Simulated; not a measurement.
All-electron atom: Cf76+ in [Ar] 3d4 (the NIST ground configuration). All-electron calculation, scalar-relativistic Kohn-Sham, PBE, spin-unpolarised, spherical densities, point nucleus. Program: a radial shooting solver on a logarithmic mesh with Libxc functionals.

Normalised radial functions P(r) = r R(r), r in bohr:

```
   r/bohr * 1s, o 3s, + 4p (the largest magnitude, 7.85, reaches the edge; | marks zero, & curves that meet)
  0.00186                             +  o              *
 0.002346                             +   o               *
 0.002958                             +   o                 *
 0.003761                             +   o                   *
 0.004743                             |+  o                     *
 0.005981                             |+  o                      *
 0.007543                             |+  o                      *
 0.009513                             | +o                      *
  0.01209                             |o+                     *
  0.01525                            o|  +                 *
  0.01923                          o  |  +             *
  0.02426                        o    |   +       *
  0.03083                       o     |   +   *
  0.03889                       o     |  +*
  0.04904                         o   |+*
  0.06185                            +o*
  0.07862                         +   *     o
  0.09915                        +    *         o
    0.125                         +   *          o
   0.1577                             *+       o
   0.2005                             *    o+
   0.2528                             * o     +
   0.3188                             *o     +
   0.4021                             &   +
   0.5111                             &+
   0.6446                             &
   0.8129                             &
```

1s: eigenvalue -142111 eV, 0 radial nodes, <r> = 0.0124 bohr, 90 % of the charge inside 0.0231 bohr. 3s: eigenvalue -12239.8 eV, 2 radial nodes at r = 0.0139, 0.0611 bohr, <r> = 0.129 bohr, 90 % of the charge inside 0.189 bohr. 4p (empty): eigenvalue -5760.1 eV, 2 radial nodes at r = 0.0543, 0.154 bohr, <r> = 0.258 bohr, 90 % of the charge inside 0.368 bohr.

Cost: the run behind this took 0.08 s (wall time) on one thread (processor not recorded).
